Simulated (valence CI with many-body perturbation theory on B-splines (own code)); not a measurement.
Level structure of Bh2+

Calculated by relativistic CI+MBPT: five valence electrons over a frozen Dirac-Fock core [Rn] 5f14, a basis of 7 s, 7 p, 8 d, 6 f, 4 g, 1 h functions for each j, with the one-electron correlation potential Σ1 (screened to all orders), the two-electron term Σ2, the three-electron term Σ3, Breit, model QED; selected single and double excitations, second order for the rest, scaled by the run's own slope (own B-spline code, finite nucleus).

No measured levels were compared; by estimate terms of the open shell hold to 2 to 4 % of their energy, and close levels can change places; different configurations can be misplaced against each other by 1,000 to 8,000 cm⁻¹. Among the levels kept, up to 2400 cm⁻¹ of a level comes from second order outside the variational space, and about a tenth of that is noise between levels of different J, which matters for small intervals.

Levels 181 to 206 of 206, with energies above the lowest level, (6d3/2^4 7s) J=1/2. "Leading %" is the weight of the configuration and term that name the level; weights of strongly mixed levels are sums over their largest components and can fall short. In the jj column 3d3/2^4 stands for four electrons in 3d with j = 3/2.

```csv
No.,Configuration,Term,J,E (cm⁻¹),Leading %,Leading jj,Second component
181,6d⁴7p,⁶D°,3/2,87914,10,6d3/2^2 6d5/2^2 7p1/2 (18 %),8 % 6d⁴7p ⁴F°
182,6d⁴7p,⁶P°,5/2,88038,9,6d3/2^3 6d5/2 7p3/2 (19 %),7 % 6d⁴7p ⁶F°
183,6d⁵,²P,3/2,88903,22,6d3/2^2 6d5/2^3 (31 %),18 % 6d³7s² ²D
184,6d²7s²7p,⁴G°,7/2,88986,8,6d3/2 6d5/2^2 7s 7p1/2 (32 %),8 % 6d³7s7p ⁴H°
185,6d⁴7p,⁶D°,1/2,89091,13,6d3/2^3 6d5/2 7p3/2 (30 %),9 % 6d³7s7p ⁶D°
186,6d³7s7p,⁶D°,1/2,89587,13,6d3/2^2 6d5/2 7s 7p3/2 (39 %),13 % 6d³7s7p ⁶F°
187,6d⁴7p,⁴F°,3/2,89680,13,6d3/2^3 6d5/2 7p3/2 (31 %),9 % 6d⁴7p ⁶P°
188,6d³7s7p,⁴G°,5/2,89873,25,6d3/2^3 7s 7p3/2 (32 %),5 % 6d³7s7p ²F°
189,6d³7s7p,²G°,7/2,90019,8,6d3/2 6d5/2^2 7s 7p1/2 (20 %),7 % 6d³7s7p ⁶F°
190,6d⁴7p,²H°,9/2,90046,25,6d3/2^2 6d5/2^2 7p1/2 (62 %),23 % 6d⁴7p ⁴H°
191,6d³7s7p,⁴P°,5/2,90269,8,6d3/2 6d5/2^2 7s 7p1/2 (16 %),7 % 6d⁴7p ⁴P°
192,6d⁴7p,⁴G°,5/2,90762,14,6d3/2 6d5/2^2 7s 7p1/2 (20 %),8 % 6d³7s7p ⁴G°
193,6d³7s7p,⁴D°,3/2,90962,14,6d3/2^2 6d5/2 7s 7p3/2 (28 %),8 % 6d³7s7p ⁶F°
194,6d⁴7p,⁶F°,7/2,91023,13,6d3/2 6d5/2^2 7s 7p1/2 (18 %),7 % 6d³7s7p ⁴D°
195,6d³7s7p,⁶F°,7/2,91669,14,6d3/2^2 6d5/2 7s 7p3/2 (36 %),10 % 6d³7s7p ⁴D°
196,6d³7s7p,⁴G°,5/2,91844,13,6d3/2 6d5/2^2 7s 7p1/2 (24 %),7 % 6d⁴7p ⁶F°
197,6d²7s²7p,²D°,3/2,92032,16,6d3/2 6d5/2 7s^2 7p1/2 (18 %),7 % 6d⁴7p ⁴F°
198,6d³7s7p,⁴I°,9/2,92042,15,6d3/2 6d5/2^2 7s 7p1/2 (46 %),13 % 6d³7s7p ⁶F°
199,6d³7s7p,⁴G°,11/2,92101,28,6d3/2 6d5/2^2 7s 7p1/2 (53 %),14 % 6d³7s7p ⁴H°
200,6d³7s7p,⁶G°,11/2,92458,26,6d3/2^2 6d5/2^2 7p1/2 (38 %),15 % 6d⁴7p ²H°
201,6d²7s²7p,²P°,3/2,92658,12,6d3/2^2 6d5/2 7s 7p3/2 (34 %),10 % 6d³7s7p ⁴F°
202,6d³7s7p,⁶D°,9/2,93023,18,6d3/2^2 6d5/2 7s 7p3/2 (32 %),15 % 6d³7s7p ⁶F°
203,6d⁴7p,⁴D°,1/2,93074,16,6d3/2 6d5/2^2 7s 7p1/2 (23 %),12 % 6d³7s7p ⁴P°
204,6d⁴7p,²D°,3/2,93250,9,6d3/2^3 6d5/2 7p3/2 (29 %),9 % 6d⁴7p ⁶P°
205,6d³7s7p,⁴G°,5/2,93284,10,6d3/2 6d5/2^2 7s 7p1/2 (22 %),7 % 6d⁴7p ²F°
206,6d²7s²7p,⁴F°,5/2,93895,7,6d3/2^2 7s^2 7p3/2 (20 %),7 % 6d³7s7p ⁴G°
```

Where two levels of one J and parity lie close, their mixing, g and order are uncertain.

Time and hardware: the calculation behind this took 13 min on one thread of Intel Xeon at 2.3 GHz. The host was shared, so the time is rough.
